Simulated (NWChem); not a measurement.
```
                SMILES    formula       geometry optimised at
-  -------------------  ---------  --------------------------
A  [C@@H]1(F)CC(=C1)Cl    C4H4ClF               PBE0/def2-SVP
B        C(=CF)=C(Cl)C    C4H4ClF         PBE-D3(BJ)/def2-SVP
C           NB1N=CN=C1    C2H4BN3  B3LYP/6-31G* (spherical d)
D   O[C](=O)[GeH2][Cl]  CH3ClGeO2               PBE0/def2-SVP
```

Task: Rank by dipole moment, lowest first, as NWChem gives it at PBE/6-31G*. Flexible species stand in one conformer each, which need not be the lowest.

Result: A (1.01 D), D (1.29 D), B (1.91 D), C (3.70 D)
